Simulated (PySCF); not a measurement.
Numbering as in the mapped SMILES `[CH3:1][CH2:2][c:3]1[cH:4][cH:5][cH:6][c:7]2[se:8][c:9]([CH3:10])[cH:11][c:12]12` (H(Xn): hydrogen on atom n).

Geometry: PBE0-D3(BJ)/def2-SVP; GIAO absolute shieldings from PySCF 2.14.0 with density-fitted response routines, gas phase, non-relativistic, averaged over equivalent atoms.

At PBE0/pcSseg-1 (288 basis functions):
| atoms | σ (ppm) |
| --- | --- |
| C9 | 27.4 |
| C7 | 30.5 |
| C3 | 39.5 |
| C12 | 41.3 |
| C4 | 54.6 |
| C5 | 55.6 |
| C6 | 56.3 |
| C11 | 57.0 |
| C2 | 152.4 |
| C10 | 163.8 |
| C1 | 166.0 |
| Se8 | 1221.7 |
| H(C6) | 23.58 |
| H(C5) | 24.02 |
| H(C4) | 24.05 |
| H(C11) | 24.10 |
| H(C2) | 28.43 |
| H(C10) | 28.55 |
| H(C1) | 29.99 |

**Question.** Predict the values at mPW1PW91/pcSseg-1 on the same geometry.

**Answer.** 
```json
{"atoms": "C9", "σ at mPW1PW91/pcSseg-1": "26.2", "change": "-1.2"}
{"atoms": "C7", "σ at mPW1PW91/pcSseg-1": "29.4", "change": "-1.1"}
{"atoms": "C3", "σ at mPW1PW91/pcSseg-1": "38.6", "change": "-0.9"}
{"atoms": "C12", "σ at mPW1PW91/pcSseg-1": "40.3", "change": "-1.0"}
{"atoms": "C4", "σ at mPW1PW91/pcSseg-1": "53.6", "change": "-1.0"}
{"atoms": "C5", "σ at mPW1PW91/pcSseg-1": "54.7", "change": "-0.9"}
{"atoms": "C6", "σ at mPW1PW91/pcSseg-1": "55.3", "change": "-1.0"}
{"atoms": "C11", "σ at mPW1PW91/pcSseg-1": "56.1", "change": "-0.9"}
{"atoms": "C2", "σ at mPW1PW91/pcSseg-1": "151.6", "change": "-0.8"}
{"atoms": "C10", "σ at mPW1PW91/pcSseg-1": "162.8", "change": "-1.0"}
{"atoms": "C1", "σ at mPW1PW91/pcSseg-1": "165.0", "change": "-1.0"}
{"atoms": "Se8", "σ at mPW1PW91/pcSseg-1": "1211.5", "change": "-10.2"}
{"atoms": "H(C6)", "σ at mPW1PW91/pcSseg-1": "23.65", "change": "+0.07"}
{"atoms": "H(C5)", "σ at mPW1PW91/pcSseg-1": "24.09", "change": "+0.07"}
{"atoms": "H(C4)", "σ at mPW1PW91/pcSseg-1": "24.11", "change": "+0.06"}
{"atoms": "H(C11)", "σ at mPW1PW91/pcSseg-1": "24.16", "change": "+0.06"}
{"atoms": "H(C2)", "σ at mPW1PW91/pcSseg-1": "28.49", "change": "+0.06"}
{"atoms": "H(C10)", "σ at mPW1PW91/pcSseg-1": "28.61", "change": "+0.06"}
{"atoms": "H(C1)", "σ at mPW1PW91/pcSseg-1": "30.04", "change": "+0.05"}
```

The largest change is at Se8 (selenium bonded to 2 C, in a 5-membered ring). Cost: 288 basis functions. The order of the carbon signals is the same at both levels.

Relativistic effects, spin–orbit coupling among them, are left out; they matter for Se and for the light atoms bonded to it.

Wall times with 24 atoms in the input: mPW1PW91/pcSseg-1 NMR shielding, 29 s; PBE0/pcSseg-1 NMR shielding, 41 s. They ran on 2 threads of AMD EPYC 9B45. This isn't a like-for-like benchmark. The hosts were shared with other jobs.
